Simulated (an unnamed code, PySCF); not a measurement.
Molecule: pyrazole, C3H4N2 (charge 0, singlet). SMILES: [nH]1cccn1
Geometry: optimised at B3LYP-D3(BJ)/def2-TZVP (unnamed code).

Harmonic wavenumbers (cm⁻¹) at B3LYP/6-31G* (unnamed code, at its own minimum) and at B3LYP-D3(BJ)/def2-TZVP (PySCF, at the structure above). 6-31G* holds six Cartesian d functions. Modes are numbered in rising order, 21 in all, and paired by that order; shown are modes over 250 cm⁻¹ that lie over 6 % from every other mode at both levels, one of each degenerate set, at most eight drawn at random. The second level is harmonic too, so this factor is not the one that brings values to measured fundamentals.

```json
[
 {"mode": "1", "B3LYP/6-31G* (x)": "497", "B3LYP-D3(BJ)/def2-TZVP (y)": "524"},
 {"mode": "2", "B3LYP/6-31G* (x)": "637", "B3LYP-D3(BJ)/def2-TZVP (y)": "640"},
 {"mode": "3", "B3LYP/6-31G* (x)": "693", "B3LYP-D3(BJ)/def2-TZVP (y)": "693"},
 {"mode": "4", "B3LYP/6-31G* (x)": "753", "B3LYP-D3(BJ)/def2-TZVP (y)": "753"},
 {"mode": "5", "B3LYP/6-31G* (x)": "834", "B3LYP-D3(BJ)/def2-TZVP (y)": "844"},
 {"mode": "13", "B3LYP/6-31G* (x)": "1292", "B3LYP-D3(BJ)/def2-TZVP (y)": "1283"}
]
```

**Question.** Fit one scale factor, y = λ·x, by least squares, and use it for mode 21, which lies at 3667 cm⁻¹ at B3LYP/6-31G*.

**Answer.** λ = Σxy/Σx² = 4076898/4064856 = 1.0030; the rows scatter about it by 12 cm⁻¹ (root mean square). Prediction for mode 21: 3678 cm⁻¹. It lies outside the range of the table, so the fit extrapolates. The wavenumber at B3LYP-D3(BJ)/def2-TZVP is 3658 cm⁻¹, so the fit misses by +20 cm⁻¹, against +9 cm⁻¹ without it. The fit is meant for this molecule alone.
